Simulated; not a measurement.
Bk12+, 85 electrons, occupied as [Hg] 5f3 6p2 (the NIST ground configuration). Method: Dirac Kohn-Sham, PBE, spin-unpolarised, spherical densities, finite nucleus; open shells are shared between the two j in proportion to 2j + 1; Fermi nuclear charge, rms radius 5.82 fm (estimated from 0.836 A^(1/3) + 0.57 fm); computed with a radial shooting solver on a logarithmic mesh with Libxc functionals.

Unscreened Slater integrals over Kohn-Sham orbitals (hartree). Large and small components are both included.

integral           value
F0(6p3/2,6p3/2)  0.65080
F2(6p3/2,6p3/2)  0.35904
F0(6p3/2,5f7/2)  0.74154
F2(6p3/2,5f7/2)  0.32565
G2(6p3/2,5f7/2)  0.16301
G4(6p3/2,5f7/2)  0.13275
F0(6p3/2,5f5/2)  0.74402
F2(6p3/2,5f5/2)  0.32320
G2(6p3/2,5f5/2)  0.15744
G4(6p3/2,5f5/2)  0.12901
F0(6p3/2,6p1/2)  0.68061
G2(6p3/2,6p1/2)  0.35020
F0(5f7/2,5f7/2)  0.95013
F2(5f7/2,5f7/2)  0.49355
F4(5f7/2,5f7/2)  0.33115
F6(5f7/2,5f7/2)  0.24665
F0(5f7/2,5f5/2)  0.95647
F2(5f7/2,5f5/2)  0.49649
F4(5f7/2,5f5/2)  0.33304
G2(5f7/2,5f5/2)  0.49565
G4(5f7/2,5f5/2)  0.33256
G6(5f7/2,5f5/2)  0.24769
F0(5f7/2,6p1/2)  0.79677
G4(5f7/2,6p1/2)  0.18080
F0(5f5/2,5f5/2)  0.96298
F2(5f5/2,5f5/2)  0.49970
F4(5f5/2,5f5/2)  0.33518
F0(5f5/2,6p1/2)  0.79990
G2(5f5/2,6p1/2)  0.22722
F0(6p1/2,6p1/2)  0.71813

Time and hardware: the run behind this took 0.18 s of wall time on one thread (processor not recorded).
